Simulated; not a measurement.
Values are calculated unless marked as measured or tabulated.
Er V, configuration [Xe] 4f8 5d2 (not the ground configuration). Level of theory: Dirac Kohn-Sham, PBE, spin-unpolarised, spherical densities, finite nucleus; open shells are shared between the two j in proportion to 2j + 1; Fermi nuclear charge, rms radius 5.2516 fm (a radial shooting solver on a logarithmic mesh with Libxc functionals).

Unscreened Slater integrals over Kohn-Sham orbitals (hartree). Large and small components are both included.

\begin{tabular}{lr}
integral & value \\ \hline
F0(5d5/2,5d5/2) & 0.51088 \\
F2(5d5/2,5d5/2) & 0.27159 \\
F4(5d5/2,5d5/2) & 0.18207 \\
F0(5d5/2,5d3/2) & 0.51541 \\
F2(5d5/2,5d3/2) & 0.27383 \\
G2(5d5/2,5d3/2) & 0.27365 \\
G4(5d5/2,5d3/2) & 0.18345 \\
F0(5d5/2,4f7/2) & 0.64742 \\
F2(5d5/2,4f7/2) & 0.16665 \\
F4(5d5/2,4f7/2) & 0.080983 \\
G1(5d5/2,4f7/2) & 0.064020 \\
G3(5d5/2,4f7/2) & 0.057413 \\
G5(5d5/2,4f7/2) & 0.045226 \\
F0(5d5/2,4f5/2) & 0.64822 \\
F2(5d5/2,4f5/2) & 0.16502 \\
F4(5d5/2,4f5/2) & 0.079837 \\
G1(5d5/2,4f5/2) & 0.062270 \\
G3(5d5/2,4f5/2) & 0.056177 \\
G5(5d5/2,4f5/2) & 0.044323 \\
F0(5d3/2,5d3/2) & 0.52010 \\
F2(5d3/2,5d3/2) & 0.27632 \\
F0(5d3/2,4f7/2) & 0.65791 \\
F2(5d3/2,4f7/2) & 0.17252 \\
G3(5d3/2,4f7/2) & 0.060419 \\
G5(5d3/2,4f7/2) & 0.047460 \\
F0(5d3/2,4f5/2) & 0.65874 \\
F2(5d3/2,4f5/2) & 0.17085 \\
G1(5d3/2,4f5/2) & 0.066317 \\
G3(5d3/2,4f5/2) & 0.059235 \\
F0(4f7/2,4f7/2) & 1.3515 \\
F2(4f7/2,4f7/2) & 0.65761 \\
F4(4f7/2,4f7/2) & 0.41576 \\
F6(4f7/2,4f7/2) & 0.30003 \\
F0(4f7/2,4f5/2) & 1.3587 \\
F2(4f7/2,4f5/2) & 0.66106 \\
F4(4f7/2,4f5/2) & 0.41794 \\
G2(4f7/2,4f5/2) & 0.65909 \\
G4(4f7/2,4f5/2) & 0.41676 \\
G6(4f7/2,4f5/2) & 0.30077 \\
F0(4f5/2,4f5/2) & 1.3659 \\
F2(4f5/2,4f5/2) & 0.66462 \\
F4(4f5/2,4f5/2) & 0.42022 \\
\end{tabular}

Run time: the run behind this needed 0.21 s on one thread (processor not recorded).
